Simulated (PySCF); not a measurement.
Unknown compound

Molecular formula: C3H9ClSi2. Simulated spectra:

1H NMR (600 MHz, computed): δ 6.74 (q, 1H), 4.51 (q, 2H), 3.49 (t, 3H), 1.97 (d, 3H).

13C{1H} NMR (computed): δ 150.0 (CH), 136.0 (C), 21.7 (CH3).

PySCF 2.14.0 with density-fitted response routines calculation with GFN2-xTB geometry and σ from GIAO-PBE0/pcSseg-1; non-relativistic Hamiltonian, rapidly exchanging positions averaged, one conformer, no solvent.

Referencing at the same level of theory: 1H (31.72 ppm), 13C (186.93 ppm) vs TMS.

Choose the structure that fits.
A. C=C(C)[Si@H]([SiH3])Cl
B. [SiH3]/C=C(/Cl)C[SiH3]
C. [SiH3]/C=C/[SiH2]CCl
D. C/C=C(/Cl)[SiH2][SiH3]

Answers

D. 

- The formula gives 1 degree of unsaturation (no ring in the answer).
- 3 carbon signals for 3 carbons: no two carbons are equivalent.
- Carbon types of the structure: 1 × C, 1 × CH, 1 × CH3, leaving 5 H on heteroatoms.
- δC 150.0: alkene CH; an sp2 carbon of a C=C bond.
- δC 136.0: fully substituted alkene carbon; as expected for a trigonal carbon in a double bond.
- δC 21.7: allylic methyl carbon; saturated and bonded to C and H only.
- δH 6.74: hydrogen on an alkene CH; attached to an sp2 carbon and in the plane of the double bond.
- δH 1.97: hydrogen on an allylic methyl carbon; allylic position.

The others: [SiH3]/C=C(/Cl)C[SiH3] has carbons computed at 163.0, 115.2, 26.8, with a different DEPT pattern; [SiH3]/C=C/[SiH2]CCl would give 5 signals for carbon-bound and other non-exchanging H, not 4; C=C(C)[Si@H]([SiH3])Cl would give 5 signals for carbon-bound and other non-exchanging H, not 4.

Carbons that carry Cl, above all several Cl atoms, come out too deshielded, partly because spin–orbit coupling is missing. Shifts are as computed. Against solution values, carbons near 30 ppm lie about +3 ppm off and those near 130 ppm about +5 ppm; carbons on Cl a further +6 ppm. Of 1309 compounds with measured shifts, 239 miss one by over three times the rms of a fit or turn the order of signals round; such compounds aren't used in these exercises. Multiplicities follow the n + 1 count of equivalent neighbours, as no J values were calculated; m marks all less simple cases, F and P coupling included.

Cost: 4 timed runs behind this (PBE0/pcSseg-1 NMR shielding; inputs of 15 atoms) needed 19 to 51 s of wall time each, on one thread of various Arm Neoverse processors (where recorded). Some hosts were shared with other jobs.
